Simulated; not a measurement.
The numbers below are computed, except where a source is named.
Species: the mendelevium ion Md94+. Configuration: [He] 2s2 2p3. Level of theory: non-relativistic Kohn-Sham, TPSS, spin-polarised, spherical densities, point nucleus; open shells are filled with parallel spins first (spin-orbit coupling, left out, can overturn this in heavy ions); meta-GGA in the generalised Kohn-Sham scheme; relativity is left out, which matters for an element this heavy (a radial shooting solver on a logarithmic mesh with Libxc functionals).

Normalised radial functions P(r) = r R(r), r in bohr:

r	2s down	2p down
0.000547	0.3603	0.0058
0.0006627	0.4314	0.0084
0.000803	0.5153	0.0123
0.000973	0.6135	0.0179
0.001179	0.7276	0.0260
0.001417	0.8531	0.0371
0.001717	1.0015	0.0537
0.002081	1.1676	0.0774
0.002521	1.3494	0.1112
0.003055	1.5426	0.1589
0.003701	1.7396	0.2259
0.004485	1.9282	0.3188
0.005434	2.0901	0.4462
0.006584	2.2002	0.6184
0.007978	2.2258	0.8467
0.009666	2.1277	1.1424
0.01162	1.8784	1.4971
0.01408	1.4186	1.9442
0.01706	0.7311	2.4606
0.02067	-0.1782	3.0191
0.02504	-1.2559	3.5684
0.03035	-2.3887	4.0316
0.03677	-3.4066	4.3146
0.04455	-4.1090	4.3236
0.05398	-4.3250	4.0022
0.06541	-3.9906	3.3659
0.07862	-3.2369	2.5563
0.09526	-2.2288	1.6724
0.1154	-1.2788	0.9242
0.1399	-0.5914	0.4162
0.1695	-0.2114	0.1462
0.2053	-0.0555	0.0380

2s down: eigenvalue -31762 eV, 1 radial node at r = 0.0200 bohr, <r> = 0.0609 bohr, 90 % of the charge inside 0.0928 bohr. 2p down (empty): eigenvalue -31367 eV, 0 radial nodes, <r> = 0.0512 bohr, 90 % of the charge inside 0.0820 bohr.

The calculation behind this took 0.05 s of wall time on one thread (processor not recorded).
